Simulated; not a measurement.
Reactions of C4H8Si (`C#C[SiH2]CC`).

Calculated with an electronic-structure code (gas phase, PBE0-D4/def2-TZVP geometries, no zero-point term in ΔE). CCSD(T)/CBS adds triple-zeta CCSD(T) − MP2 to the extrapolated MP2 energy (def2 sets, frozen cores). This one scheme is used for every species. DFT in def2-TZVPP. Elements past krypton have def2 core potentials. For I, Se, Te outer-core shells are correlated without core-valence functions, which leaves a few kJ/mol of doubt a bond. Scalar relativity is left out up to krypton. Each species was taken in one conformer, which may not be the lowest.

```csv
reaction,HF/CBS(def2) (kcal/mol),PBE-D4 (kcal/mol),r2SCAN-D4 (kcal/mol)
`C#C[SiH2]CC` + `BO` → `BO[SiH2]C#C` + ethane,-27.9,-18.1,-21.2
`C#C[SiH2]CC` + HI → `CC[SiH2]I` + acetylene,-12.3,-11.7,-11.6
`C#C[SiH2]CC` + H₂O → `C#C[SiH2]O` + ethane,-28.9,-20.8,-23.6
`C#C[SiH2]CC` + NH₃ → `CC[SiH2]N` + acetylene,-2.9,0.6,-0.3
`C#C[SiH2]CC` + NH₃ → `C#C[SiH2]N` + ethane,-17.3,-11.6,-13.2
`C#C[SiH2]CC` + H₂Se → `CC[SiH2][SeH]` + acetylene,-4.7,-6.3,-5.7
`C#C[SiH2]CC` + `BC` → `CB[SiH2]CC` + acetylene,18.5,12.4,14.7
`C#C[SiH2]CC` → `C#C[SiH3]` + ethylene,26.3,36.2,36.4
`C#C[SiH2]CC` + SiH₄ → `C#C[SiH2]C[SiH3]` + CH₄,-12.7,-14.1,-15.0
`C#C[SiH2]CC` + H₂Te → `CC[SiH2][TeH]` + acetylene,-3.4,-6.4,-5.2
```

Task: Give the CCSD(T)/CBS values in the same order. (Estimate.)

Result: The calculation gave: -21.6, -12.9, -22.4, -0.8, -12.8, -6.6, 14.8, 34.0, -14.4, -6.6 kcal/mol.

Largest T1 diagnostic: 0.014, for `BO`.

Wall times of runs on species here (2 to 16 atoms): PBE0-D4/def2-TZVPP single point (23 runs), 0.2 to 3.8 s each; r2SCAN-D4/def2-TZVPP single point (23 runs), 0.45 to 6.5 s each; PBE0-D4/def2-TZVP relaxation (23 runs), 0.8 to 31 s each; PBE0-D4/def2-TZVP vibrational analysis (17 runs), 0.8 s to 2.8 min each. They ran on 2 to 4 threads of various AMD EPYC, Arm Neoverse and Intel Xeon processors (where recorded). Some hosts were shared, and the program was a development build.
